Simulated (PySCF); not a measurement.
Isomers of C7H9OP, from PySCF 2.14.0, PBE0-D3(BJ)/def2-SVP geometry optimisation, gas phase. One conformer each, no zero-point energy, no frequencies.

**Question.** Which is lowest in electronic energy at this level?
A. `[CH2:1]=[CH:2][P:3](=[O:4])([C:5]#[C:6][CH3:7])[CH:8]=[CH2:9]` with C1–C2–P3–O4 -1°, C2–P3–C8–C9 -124°: A = 1762, B = 924.8, C = 723.6 MHz, dipole 4.13 D
B. `[CH:1]#[C:2][P@@:3](=[O:4])([CH:5]=[CH2:6])/[CH:7]=[CH:8]/[CH3:9]` with C2–P3–C5–C6 -126°, C2–P3–C7–C8 126°: A = 1735, B = 982.1, C = 761.4 MHz, dipole 3.58 D
C. `[CH3:1][O:2][c:3]1[cH:4][p:5][cH:6][cH:7][c:8]1[CH3:9]` with C1–O2–C3–C4 0°: A = 2041, B = 1244, C = 780.6 MHz, dipole 2.13 D

**Answer.** C. That is `COc1cpccc1C`, 57.1 kcal/mol below the next.

```csv
SMILES,mapped SMILES,E (Eh),relative (kcal/mol),relative (kJ/mol),dipole (D)
COc1cpccc1C,[CH3:1][O:2][c:3]1[cH:4][p:5][cH:6][cH:7][c:8]1[CH3:9],-687.84729,0.0,0.0,2.13
C=CP(=O)(C#CC)C=C,[CH2:1]=[CH:2][P:3](=[O:4])([C:5]#[C:6][CH3:7])[CH:8]=[CH2:9],-687.75636,57.1,238.7,4.13
C#C[P@@](=O)(C=C)/C=C/C,[CH:1]#[C:2][P@@:3](=[O:4])([CH:5]=[CH2:6])/[CH:7]=[CH:8]/[CH3:9],-687.74946,61.4,256.9,3.58
```

As drawn, the lowest has an aromatic ring, which the highest lacks; the highest has a C≡C bond, a P=O bond and a C=C bond outside aromatic rings, which the lowest lacks.

Run times: 3 timed runs behind this (PBE0-D3(BJ)/def2-SVP geometry optimisation; inputs of 18 atoms) took 83 s to 2 min of wall time each, on one thread of various AMD EPYC and Arm Neoverse processors. The hosts were shared with other jobs.
